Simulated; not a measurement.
## Ligand exchange through a proton shuttle

Start structure (BH$_{6}$O$_{3}$F, closed shell), relaxed at PBE0-D4/def2-TZVP:

```tsv
atom	x (Å)	y (Å)	z (Å)
B1	-0.0256	-0.1812	-1.1022
H2	1.0873	-0.5886	-1.2193
O3	-1.1389	-0.8694	-1.4553
O4	-0.1958	1.1381	-0.7288
H5	0.7427	-0.2274	1.6681
O6	0.2898	-1.0267	1.3648
H7	0.6680	1.5916	0.5534
F8	1.1244	1.6747	1.3852
H9	-0.9556	-1.7763	-1.7063
H10	-1.1262	1.3865	-0.7029
H11	-0.4701	-1.1214	1.9433
```

The step: BH₃O₂ ([OH][BH][OH]) + H₂O + HF → BH₃O₃ ([OH][B]([OH])[OH]) + HF + H₂; bonds formed: B1–O6, H2–H7, H5–F8; bonds broken: B1–H2, H5–O6, H7–F8. Computed with an electronic-structure code (basis: def2-TZVPP and def2-QZVPP); correlated methods freeze the cores. Extrapolation: Hartree–Fock as exp(−7.88 √X), correlation as X^−2.97. Energies below are by CCSD(T) at an estimated basis limit (MP2 extrapolated from triple and quadruple zeta, plus CCSD(T) − MP2 in triple zeta).

Task: What are the electronic barrier and the energy of the step, from the start structure to the end structure? (An estimate is asked for; the value comes from the calculation.)

Result: The calculation gives: Barrier 29.49 kcal/mol; step energy -19.89 kcal/mol (downhill); reverse barrier, their difference, 49.38 kcal/mol. Barrier and step energy count from the start structure, the reverse barrier from the end structure.

The saddle point: One imaginary mode of 1131i cm⁻¹.
```json
{"pair": "B1–O6", "start (Å)": "2.63", "saddle (Å)": "1.54", "end (Å)": "1.39"}
{"pair": "H2–H7", "start (Å)": "2.84", "saddle (Å)": "0.95", "end (Å)": "0.75"}
{"pair": "H5–F8", "start (Å)": "1.96", "saddle (Å)": "1.25", "end (Å)": "0.95"}
{"pair": "B1–H2", "start (Å)": "1.19", "saddle (Å)": "1.44", "end (Å)": "3.90"}
{"pair": "H5–O6", "start (Å)": "0.97", "saddle (Å)": "1.11", "end (Å)": "1.64"}
{"pair": "H7–F8", "start (Å)": "0.95", "saddle (Å)": "1.22", "end (Å)": "2.67"}
```

Zero-point energy (harmonic, PBE0-D4): ZPE is 50.45 kcal/mol at the start and 47.57 kcal/mol at the saddle, so the barrier goes from 29.49 to 26.62 kcal/mol.

The T1 diagnostic stays at or below 0.013.

Labels in which every atom is bracketed show which atoms are joined, not bond orders.

For scale, one of the runs: CCSD(T)/def2-TZVPP, 239 basis functions (an equivalent command: `dft run in.yaml --threads 4`). Time: 2.4 min of wall clock on 4 CPU threads; the host was shared. Peak host memory: 5.2 GiB.
